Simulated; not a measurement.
One group Y is varied and pulled off as a radical: Y-Bi(OH)2. Gas-phase values, no solvent. Each species was relaxed from one start; no search for lower structures was made at this level. In the def2 sets, heavy atoms carry core potentials. Strings in code marks are SMILES.

The LUMO from two functionals at the same geometries (PBE0-D3(BJ)/def2-SVP), both: PBE-D3(BJ)/def2-TZVP and CAM-B3LYP-D3(BJ)/def2-TZVP.

```tsv
species	CAM-B3LYP-D3(BJ)/def2-TZVP (eV)
Y = n-butyl (`CCC[CH2][Bi]([OH])[OH]`)	0.13
Y = allyl	-0.07
Y = phenyl (`c1[c]([Bi]([OH])[OH])cccc1`)	-0.23
Y = trifluoromethyl	-0.68
Y = 2,2,2-trifluoroethyl (`[OH][Bi]([OH])[CH2]C(F)(F)F`)	-0.34
Y = cyclopentyl (`[OH][Bi]([OH])[CH]1CCCC1`)	0.05
```

Problem. What does PBE-D3(BJ)/def2-TZVP give for each?

Solution. 
- Y = n-butyl (`CCC[CH2][Bi]([OH])[OH]`): -1.51
- Y = allyl: -1.74
- Y = phenyl (`c1[c]([Bi]([OH])[OH])cccc1`): -1.97
- Y = trifluoromethyl: -2.22
- Y = 2,2,2-trifluoroethyl (`[OH][Bi]([OH])[CH2]C(F)(F)F`): -1.96
- Y = cyclopentyl (`[OH][Bi]([OH])[CH]1CCCC1`): -1.57
Over these rows, drawn at random from the members with no instability flagged (it was tested for open shells, ions and some series alone), PBE minus CAM-B3LYP-D3(BJ): mean -1.64 eV, from -1.74 eV to -1.54 eV.
